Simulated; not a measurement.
Values are calculated unless marked as measured or tabulated.
Mc15+, configuration [Hg] 5f14 6p(1/2: 2, 3/2: 3) 6d(3/2: 1, 5/2: 0) (not the ground configuration).

Code: a radial shooting solver on a logarithmic mesh with Libxc functionals. Model: Dirac Kohn-Sham, relativistic LDA (MacDonald-Vosko exchange, VWN5 correlation), spin-unpolarised, spherical densities, finite nucleus; Fermi nuclear charge, rms radius 6.1 fm (estimated from 0.836 A^(1/3) + 0.57 fm).

Energy parts (eV):
part                       energy
total                 -1380191.47
kinetic                2020572.05
electron-nucleus      -3846939.16
Hartree                 460795.58
exchange-correlation    -14619.94

Orbitals (lengths in bohr, moments of r in powers of bohr; <r^-3> diverges for s and p1/2):
orbital  occ.  eigenvalue (eV)  <r^-3>  <1/r>       <r^4>
1s1/2       2        -204223.4       -  197.9   5.374e-08
2s1/2       2        -42272.75       -  53.56   6.306e-06
2p1/2       2        -41305.48       -  54.59   3.214e-06
2p3/2       4        -28922.71   81130  29.57  0.00001053
3s1/2       2        -11604.74       -  18.62   0.0002285
3p1/2       2        -11113.36       -  18.77   0.0001817
3p3/2       4        -8098.804   22360  12.10   0.0004263
3d3/2       4        -7315.077    4075  12.01   0.0002538
3d5/2       6        -6813.867    2651  11.08   0.0003134
4s1/2       2        -3547.995       -  7.891    0.004264
4p1/2       2        -3301.839       -  7.850    0.004055
4p3/2       4        -2433.566    6646  5.580    0.008403
4d3/2       4        -2048.138    1192  5.420    0.007838
4d5/2       6        -1911.059   745.5  5.083    0.009294
4f5/2       6        -1403.201   205.4  4.880    0.007395
4f7/2       8        -1362.284   185.0  4.754    0.008003
5s1/2       2        -1136.332       -  3.663     0.05991
5p1/2       2        -1023.617       -  3.573     0.06429
5p3/2       4        -767.5598    1957  2.691      0.1307
5d3/2       4        -602.4055   321.5  2.499      0.1654
5d5/2       6        -566.3425   197.0  2.361      0.1962
6s1/2       2        -420.1515       -  1.702      0.8462
6p1/2       2        -375.9163       -  1.614       1.020
5f5/2       6        -367.6083   42.87  2.037      0.3354
5f7/2       8        -359.3125   38.10  1.987      0.3632
6p3/2       3        -309.9558   510.0  1.284       1.958
6d3/2       1        -250.1941   76.10  1.139       3.040
6d5/2       0        -241.6156   47.58  1.094       3.478

The highest occupied level is 6d3/2 at -250.19 eV. Summed over all electrons, <r^2> = 23.17 bohr^2, which gives a Langevin (diamagnetic) susceptibility term of -18.3 x 10^-6 cm^3/mol. The density falls to 0.001 e/bohr^3 at r = 2.20 bohr.

Timing: the calculation behind this took 0.19 s of wall time on one thread (processor not recorded).
